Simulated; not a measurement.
Problem. Coulomb parameter of the 3d shell of the nickel ion Ni+ in the model configuration [Ar] 3d8 4p1, as a second difference U = [E(n + 0.5) + E(n - 0.5) - 2 E(n)] / (0.5)^2 with all orbitals relaxed. "Bare": the charge of the atom changes with n. "Screened": the 4p shell takes up the change at fixed total charge, which measures U(3d,3d) + U(4p,4p) - 2 U(3d,4p). All-electron calculation, scalar-relativistic Kohn-Sham, BLYP, spin-unpolarised, spherical densities, finite nucleus; Fermi nuclear charge, rms radius 3.7757 fm. Program: a radial shooting solver on a logarithmic mesh with Libxc functionals. Estimate both.

Solution. U(bare) = 15.082 eV, U(screened by 4p) = 5.256 eV, against the Slater integral F0(3d,3d) = 25.913 eV with frozen orbitals.

Timing: 5 timed runs behind this took 0.07 s of wall time each, on one thread (processor not recorded).
